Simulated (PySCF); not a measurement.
# Löwdin shares of the frontier orbitals

Ni(CS)4, C₄NiS₄ (singlet state).
Cartesian coordinates in Å at the PBE0-D3(BJ)/def2-SVP level; atoms count from 1:
```
atom  x, y, z in Å
Ni1    0.006   -0.008   -0.001
C2    -0.008   -0.019    1.791
S3    -0.014   -0.030    3.332
C4     1.701   -0.017   -0.580
S5     3.161   -0.024   -1.077
C6    -0.814    1.469   -0.600
S7    -1.512    2.743   -1.116
C8    -0.837   -1.463   -0.619
S9    -1.550   -2.721   -1.155
```

Computed with TDDFT wB97X-D/def2-SVPD, vertical, gas phase, core orbitals frozen in the response (PySCF 2.14.0, density-fitted response routines).

Kohn–Sham orbitals with the atoms that hold most of them (Löwdin shares over 4%, at most four atoms):

```
orbital  ε (eV)                            atoms
 HOMO-3  -10.32     Ni1 54%, S3 9%, S5 9%, S7 9%
 HOMO-2   -8.60     Ni1 43%, C8 9%, S5 8%, S3 8%
 HOMO-1   -8.60     Ni1 43%, C2 9%, S5 8%, S9 8%
   HOMO   -8.59     Ni1 43%, C4 9%, S3 8%, S9 8%
   LUMO   -0.35  C4 13%, Ni1 12%, C8 12%, C6 12%
 LUMO+1   -0.35  C4 13%, C2 12%, Ni1 12%, C6 11%
 LUMO+2   -0.21   C6 26%, C8 24%, S7 21%, S9 19%
```

Within 0.005 eV of a neighbour in this list lie HOMO-2/HOMO-1 and LUMO/LUMO+1 (point group found: Td); within a degenerate set the shares of single atoms can hang on how the components are chosen.

**Question.** The HOMO–LUMO gap is 8.24 eV. Where does the response calculation put the lowest singlet, and from which orbitals?

**Answer.** S1 is at 3.29 eV (f = 0.0000), 4.95 eV below the gap, made of HOMO-2/HOMO-1→LUMO/LUMO+1 (≥56%), HOMO-2/HOMO-1→LUMO+6 (≥15%). S1/S2/S3 lie within about 0.01 eV of each other. 

Next come S2 at 3.29 eV (f 0.0000), HOMO→LUMO/LUMO+1 (≥29%), HOMO-2/HOMO-1→LUMO/LUMO+1 (≥23%), HOMO→LUMO+5 (18%); S3 at 3.30 eV (f 0.0000), HOMO→LUMO/LUMO+1 (≥21%), HOMO→LUMO+6 (20%), HOMO-2/HOMO-1→LUMO/LUMO+1 (≥19%); S4 at 3.45 eV (f 0.0001), HOMO→LUMO+5 (26%), HOMO→LUMO/LUMO+1 (≥24%), HOMO-2/HOMO-1→LUMO+7 (≥10%); S5 at 3.45 eV (f 0.0001), HOMO→LUMO+6 (34%), HOMO→LUMO/LUMO+1 (≥17%), HOMO-2/HOMO-1→LUMO+7 (≥12%).

Orbitals of the list HOMO-3 to LUMO+2 that lie within 0.01 eV of each other are written together with a slash and their weights summed (≥ marks a lower bound); for degenerate orbitals outside that list single weights are arbitrary.

The run took 98 s (with the writing of density and orbital grids) on one thread, Arm Neoverse V2 (aarch64), on a shared host, and the process peaked at 1.1 GiB of memory.
